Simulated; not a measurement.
Consider the formal exchange of groups at the Si–Si bond: `BN(C)[SiH2][SiH3]` + `[CH3][AlH][CH]=N` → `N=[CH][AlH][CH2][SiH3]` + `BN(C)[SiH3]`.

Calculated with an electronic-structure code (gas phase, PBE0-D4/def2-TZVP geometries, no zero-point term in ΔE). CCSD(T)/CBS is the MP2 limit (def2-TZVPP, def2-QZVPP) plus CCSD(T) − MP2 in def2-TZVPP, frozen cores. Functionals use def2-TZVPP. B3LYP here is the variant with VWN-RPA as its local correlation; programs differ in this. One conformer a species, not always the lowest.

(1) Is it downhill or uphill in electronic energy at CCSD(T)/CBS, and by how much? (An estimate is asked.)

(2) What do these levels give: B3LYP-D4, ωB97M-V, CCSD/def2-TZVPP, MP2/def2-QZVPP, SCS-MP2/def2-QZVPP, HF/CBS(def2)? (An estimate is asked.)

Largest T1 diagnostic among the species: 0.013.

## Answers

(1) The calculation gave: Downhill: ΔE = -2.2 kcal/mol.

(2) The program gave: B3LYP-D4 -1.2, ωB97M-V -2.8, CCSD/def2-TZVPP -2.5, MP2/def2-QZVPP -4.0, SCS-MP2/def2-QZVPP -4.1, HF/CBS(def2) -4.5 kcal/mol.

From PBE to PBE0 (25 % exact exchange), in def2-TZVPP and without D4, ΔE moves by −0.7 kcal/mol.

Wall times of runs on species here (10 to 15 atoms): PBE0-D4/def2-TZVPP single point (4 runs), 2.6 to 4.9 s each; CCSD(T)/def2-TZVPP single point (4 runs), 62 s to 18 min each. They ran on 2 to 4 threads of various Arm Neoverse and Intel Xeon processors (where recorded). Some hosts were shared, so the times are rough. The program was a development build.
